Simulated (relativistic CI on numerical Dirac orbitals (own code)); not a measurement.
# Energy levels of Fl⁸⁶⁺

Method of calculation: Dirac-Coulomb-Breit CI, KLI orbitals optimised for each configuration, model QED, unscaled Slater integrals (own radial code, finite nucleus).

CI space (outside the closed core [Ne]): 3s²3p⁶3d¹⁰, 3s²3p⁶3d⁹4s, 3s²3p⁶3d⁹4p, 3s²3p⁶3d⁹4d, 3s²3p⁵3d¹⁰4s, 3s²3p⁶3d⁸4s², 3s²3p⁶3d⁹4f, 3s²3p⁶3d⁸4s4p, 3s²3p⁵3d¹⁰4p, 3s²3p⁶3d⁸4s4d, 3s²3p⁶3d⁹5s, 3s²3p⁶3d⁸4p², 3s²3p⁵3d⁹4s², 3s²3p⁵3d¹⁰4d, 3s²3p⁶3d⁹5p, 3s²3p⁶3d⁸4p4d, 3s²3p⁵3d¹⁰4f, 3s²3p⁵3d⁹4s4p, 3s²3p⁶3d⁹5d, 3s3p⁶3d¹⁰4s, 3s²3p⁶3d⁹5f, 3s²3p⁶3d⁹5g, 3s²3p⁶3d⁸4d², 3s²3p⁵3d⁹4s4d, 3s²3p⁵3d⁹4p², 3s²3p⁴3d¹⁰4s², 3s²3p⁶3d⁹6s, 3s3p⁶3d¹⁰4p, 3s3p⁶3d⁹4s², 3s²3p⁵3d¹⁰5s, 3s²3p⁶3d⁹6p, 3s²3p⁵3d⁹4p4d, 3s²3p⁶3d⁹6d, 3s²3p⁴3d¹⁰4s4p, 3s²3p⁵3d¹⁰5p, 3s3p⁶3d⁹4s4p. Levels of other configurations are missing.

```tsv
No.	Configuration	Term	J	E (Ry)	%	Landé g	Lifetime (s)
1	3s²3p⁶3d¹⁰	¹S	0	0.000	100		
2	3s²3p⁶3d⁹4s	³D	3	297.644	100	1.305	
3	3s²3p⁶3d⁹4s	¹D	2	297.954	59	1.036	8.34e-12
4	3s²3p⁶3d⁹4p	³P°	2	312.972	49	1.261	8.29e-12
5	3s²3p⁶3d⁹4p	³F°	3	313.072	45	1.081	8.26e-12
6	3s²3p⁶3d⁹4s	³D	1	335.605	100	0.463	8.89e-10
7	3s²3p⁶3d⁹4s	³D	2	335.755	59	1.068	9.54e-12
8	3s²3p⁶3d⁹4p	³F°	2	350.826	75	0.734	8.30e-12
9	3s²3p⁶3d⁹4p	³D°	1	351.431	50	0.801	1.05e-14
10	3s²3p⁵3d¹⁰4s	³P°	2	386.808	97	1.460	1.17e-13
11	3s²3p⁵3d¹⁰4s	¹P°	1	387.241	64	1.130	3.17e-15
12	3s²3p⁶3d⁹4p	³F°	4	394.096	100	1.225	3.02e-14
13	3s²3p⁶3d⁹4p	¹D°	2	394.658	46	1.190	2.61e-14
14	3s²3p⁶3d⁹4p	³D°	3	394.815	71	1.213	2.97e-14
15	3s²3p⁶3d⁹4p	¹P°	1	394.938	58	1.068	1.23e-14
16	3s²3p⁵3d¹⁰4p	³P	1	402.043	48	1.474	1.59e-13
17	3s²3p⁵3d¹⁰4p	³D	2	402.459	50	1.136	9.44e-14
18	3s²3p⁶3d⁹4d	³G	4	415.175	50	1.024	2.67e-14
19	3s²3p⁶3d⁹4d	³P	1	415.210	48	1.484	2.19e-14
20	3s²3p⁶3d⁹4d	³D	2	415.661	50	1.146	2.39e-14
21	3s²3p⁶3d⁹4d	³F	3	415.765	50	1.059	2.61e-14
22	3s²3p⁶3d⁹4d	¹P	1	429.143	56	1.163	4.76e-13
23	3s²3p⁶3d⁹4d	³G	5	429.336	100	1.178	4.48e-13
24	3s²3p⁶3d⁹4d	³D	3	429.946	61	1.176	4.39e-13
25	3s²3p⁶3d⁹4d	¹D	2	430.145	48	1.172	3.26e-13
26	3s²3p⁶3d⁹4d	³F	4	430.188	80	1.178	4.30e-13
27	3s²3p⁶3d⁹4p	³P°	0	431.734	100		3.05e-14
28	3s²3p⁶3d⁹4p	³F°	3	432.245	53	1.042	3.01e-14
29	3s²3p⁶3d⁹4p	³P°	1	432.258	52	1.032	2.10e-14
30	3s²3p⁶3d⁹4p	³D°	2	432.648	53	1.042	2.96e-14
```

Energies count from the lowest computed level; ° marks odd parity; lifetimes are radiative, by E1, M1, E2, M2 decay to levels of this space only; some are left blank where a channel outside the calculation adds to the decay or the decay crosses a small, uncertain gap.

The mean weight of the leading LS term, summed over parents, in these 30 levels is 66 %, and that of the leading jj configuration (from the same eigenvectors) 99 %, so jj coupling describes them better and the LS labels are nominal.

At this charge energies of transitions that change n are usually good to better than 1 %, and those within a shell (Δn = 0) to a few per cent.

LS names give the leading component of a level, which can be under half, so a name can repeat, a term be missing and a line seem to break the LS rules.

The run behind this took 4 s on one thread (processor not recorded).
